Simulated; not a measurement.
`C[Si](F)(Cl)I` + `CCO` → `CCO[Si](C)(F)Cl` + HI  (ligand exchange at the Si–I bond)

Isolated molecules relaxed with PBE0-D4/def2-TZVP; ΔE leaves out vibrations. CBS: MP2 limit from def2 TZ/QZ plus the TZ coupled-cluster correction, frozen cores. Functionals use def2-TZVPP. Elements past krypton have def2 core potentials. For I outer-core shells are correlated without core-valence functions, which leaves a few kJ/mol of doubt a bond. One conformer a species, not always the lowest.

Task: Is it downhill or uphill in electronic energy at CCSD(T)/CBS, and by how much? (An estimate is asked.)

Result: Computed: Downhill: ΔE = -0.39 eV.

Task: What do these levels give: PBE-D4, B2PLYP, r2SCAN, PBE0, MP2/def2-TZVPP, CCSD/CBS(def2)? (An estimate is asked.)

Result: The calculation gave: PBE-D4 -0.28, B2PLYP -0.44, r2SCAN -0.39, PBE0 -0.30, MP2/def2-TZVPP -0.39, CCSD/CBS(def2) -0.41 eV.

Largest T1 diagnostic among the species: 0.010.

From PBE to PBE0 (25 % exact exchange), in def2-TZVPP and without D4, ΔE moves by −0.04 eV. In def2-TZVPP, CCSD(T) changes the Hartree–Fock value by +0.07 eV (the triples alone add +0.02 eV) and MP2 changes it by +0.17 eV.

Wall times of runs on species here: PBE0-D4/def2-TZVP vibrational analysis (3 runs), 3.6 s to 1.7 min each. They ran on 2 to 4 threads of Intel Xeon Platinum 8488C (where recorded). Some shared hosts; development build.
